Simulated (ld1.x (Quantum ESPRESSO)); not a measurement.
francium (Fr): one change to a TM semilocal potential, before and after

| Item | Value |
| --- | --- |
| Element | francium (Fr) |
| Generator | ld1.x (Quantum ESPRESSO) 7.5 |
| Type | norm-conserving Troullier–Martins (semilocal form) |
| Functional | BP86 |
| Relativity | scalar-relativistic |
| Frozen core | [Rn] |
| Valence charge | 1 |
| Reference configuration | 6d0.5 7s0.5 7p0 |
| Partial waves | 7s (bound): rc 4.00 bohr; 6d (bound): rc 4.20 bohr; 7p (bound, empty): rc 4.20 bohr |
| Local potential | the p channel |
| Core correction | Bessel-smoothed model core, default radius (core density twice the valence density) |

Change: functional PBE.

Cutoffs: the cutoffs (Ry, on a coarse ladder) from which the occupation-weighted sum of valence levels, in a spherical-Bessel basis at the reference potential, stays within 10 and 1 mRy of its value at 400 Ry; they do not see the model core or the augmentation charge, which bear on the density cutoff. Errors are all-electron minus pseudo energies relative to the spin-unpolarised reference configuration.

**Question.** What does the change do?

**Answer.** Both files are so soft that the ladder of cutoffs tells neither apart; of the 4 tests that both files solve, the error grows in 3 and shrinks in 1 by more than 15 % and 0.3 meV (median size 0.9 → 2.1 meV); neither file shows a bound ghost. A semilocal file is local in each channel, so a ghost entry of none says nothing of the separable form that plane-wave codes build from it.

| quantity | base | changed |
| --- | --- | --- |
| cutoff, loose | 6 Ry | 6 Ry |
| cutoff, tight | 6 Ry | 6 Ry |
| bound ghosts | none | none |
| error for 6d0 7s1 7p0, meV [ΔE -0.99 → -0.97 eV] | -1.1 | -2.5 |
| error for 6d0 7s0.5 7p0, meV [ΔE 0.62 → 0.57 eV] | +0.6 | +5.1 |
| error for 6d0 7s0 7p1, meV [ΔE 0.66 → 0.64 eV] | -4.8 | +1.8 |
| error for 6d1 7s0 7p0, meV [ΔE 0.97 → 0.96 eV] | -0.5 | +0.8 |
| s: phases at 4.55 bohr within 0.05 rad from the reference energy up to (Ry; the scan ends near 5) | 0.8 | 0.8 |
| p: phases at 4.55 bohr within 0.05 rad from the reference energy up to (Ry; the scan ends near 5) | 0.0 | 0.0 |
| d: phases at 4.55 bohr within 0.05 rad from the reference energy up to (Ry; the scan ends near 5) | 1.1 | 1.1 |

Of two timed runs behind this, the shorter took 1.6 s of wall time and the longer 1.7 s, on one thread (processor not recorded).
